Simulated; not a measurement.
Several starts with the same atoms were relaxed. GeH3(OH). Multiplicity 1 throughout.

The numbers are results of PBE/def2-TZVP, restricted, not measurements.

|  | start | first stationary point | final structure | point group | ΔE (kcal/mol) |
|---|---|---|---|---|---|
| A | square planar, trans H/H, H/O | minimum | same bonds, tetrahedral | Cs | 0.0 |
| B | seesaw, trans H/O | minimum | same bonds, tetrahedral | Cs | 0.0 |
| C | tetrahedral | minimum | same bonds, tetrahedral | Cs | 0.0 |
| D | trigonal monopyramidal, H at the apex | minimum | same bonds, tetrahedral | Cs | 0.0 |
| E | seesaw, trans H/H | minimum | same bonds, tetrahedral | Cs | 0.0 |
| F | square pyramidal with the centre at the apex | minimum | same bonds, tetrahedral | Cs | 0.0 |
| G | square planar, trans H/H, H/O | first-order saddle (Cs; tetrahedral; against the end: another conformation, H–Ge–O–H torsions 0/120° against 60/61/180°) | same bonds, tetrahedral | Cs | 0.0 |
| H | trigonal monopyramidal, O at the apex | minimum | same bonds, tetrahedral | Cs | 0.0 |

A symmetric start tends to keep its symmetry and may stop on a saddle point; such points were followed down their imaginary modes. ΔE is the electronic energy of the final structure above the lowest one found. Bonds are judged by distance (1.2 times the sum of covalent radii, 1.32 for bridging hydrogen, 1.5 where pieces are held stiffly; atoms across a flat four-ring of two O, N, S or halogen bridges, and doubly bridged s-block atoms, are not joined). An optimiser finds the nearest stationary point, so a lower structure may exist.
